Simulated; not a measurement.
The gradient vanishes at this geometry of [Al(Me)H]+ (point group C3v).

```xyz
6

Al    -0.6552    -0.8992    -0.4324
C      0.3845     0.5270     0.2537
H      0.1891     0.6589     1.3201
H      0.1393     1.4568    -0.2641
H      1.4482     0.3206     0.1162
H     -1.5058    -2.0642    -0.9935
```
Charge +1, spin multiplicity 1.

Problem. Minimum or saddle, according to CAM-B3LYP/def2-TZVP, unrestricted?

Solution. Minimum. Harmonic wavenumbers (cm⁻¹): 371, 371, 687, 724, 724, 1252, 1423, 1423, 2084, 3047, 3132, 3132. No other multiplicity that converged ends lower. At this point <S²> = 0.00.
